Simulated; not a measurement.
Values are calculated unless marked as measured or tabulated.
Question: Orbital eigenvalues (eV) of neutral plutonium, [Rn] 5f6 7s2, of relativity; Dirac values are averaged over j with weights 2j + 1. Spin-unpolarised spherical Kohn-Sham, PBE, point nucleus unless stated (finite: rms radius 5.8948 fm), a radial shooting solver on a logarithmic mesh with Libxc functionals. A level marked "c x" has the speed of light scaled by that factor and shares open shells by 2j + 1; other Dirac levels either fill j = l - 1/2 first or share by 2j + 1.

shell  non-rel.
3d      -3818.2
4s      -1178.8
4p      -1046.0
4d      -797.96
4f      -453.63
5s      -254.03
5p      -201.98
5d      -110.79
6s      -35.032
6p      -21.004
5f      -8.2584
7s      -3.2147

Give the values at the level "Dirac, c x 10".

Answer: 
shell  Dirac, c x 10  change of magnitude (%)
3d           -3818.1                    0.00
4s           -1181.2                    +0.20
4p           -1046.9                    +0.09
4d           -797.89                    -0.01
4f           -453.26                    -0.08
5s           -254.61                    +0.23
5p           -202.18                    +0.10
5d           -110.74                    -0.04
6s           -35.118                    +0.25
6p           -21.015                    +0.05
5f           -8.1909                    -0.82
7s           -3.2179                    +0.10

Of two timed runs behind this, the shorter needed 0.14 s of wall time and the longer 0.2 s, on one thread of Arm Neoverse V2. The hosts were shared with other jobs.
